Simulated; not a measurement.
Program: an electronic-structure code.

The input (input.yaml):

```yaml
crystal:
  periodic: [false, false, false]
  atoms:
    - { symbol: C, position_ang: [-1.009211, 1.593389, -0.640272] }
    - { symbol: Si, position_ang: [0.209422, 0.761129, 0.524121] }
    - { symbol: C, position_ang: [0.156081, -1.147017, 0.247175] }
    - { symbol: O, position_ang: [1.061694, -1.731081, 1.262247] }
    - { symbol: O, position_ang: [0.493541, -1.604438, -1.12232] }
    - { symbol: H, position_ang: [-0.973696, 2.690892, -0.538175] }
    - { symbol: H, position_ang: [-0.784558, 1.344616, -1.690775] }
    - { symbol: H, position_ang: [-2.042853, 1.270017, -0.433665] }
    - { symbol: H, position_ang: [-0.124984, 1.069561, 1.908508] }
    - { symbol: H, position_ang: [1.56062, 1.23011, 0.24565] }
    - { symbol: H, position_ang: [-0.899946, -1.523871, 0.370501] }
    - { symbol: H, position_ang: [0.911101, -2.747979, 1.102813] }
    - { symbol: H, position_ang: [1.46299, -1.240228, -1.221108] }
magnetization:
  spin_polarized: true
basis:
  gaussian: { orbitals: STO-3G }
hamiltonian:
  xc: pbe
  dispersion: d4
md:
  timestep: 0.5
  n_steps: 25
  ensemble: nve
  temperature: 3000.0
  initial_velocities: maxwell_boltzmann
  seed: 86830
  masses: [{ species: C, mass: 0.0 }]
```

Run as:

```bash
$ dft run input.yaml --threads 1 --pin off --max-ram 2048MiB --backend cpu --events-out ev --progress --plain --runs-dir out
```

Task: What happens when this is run?

Result: The program refused the input.

```
Error: invalid value for `md.masses[].mass`: must be finite and > 0; got 0 u
```

The PBE-D4/STO-3G dynamics run behind this (13 atoms in its input) lasted 0.03 s of wall time on one thread of AMD EPYC 7R43 (Zen 3). The host was shared, so the time is rough. The program was a development build.
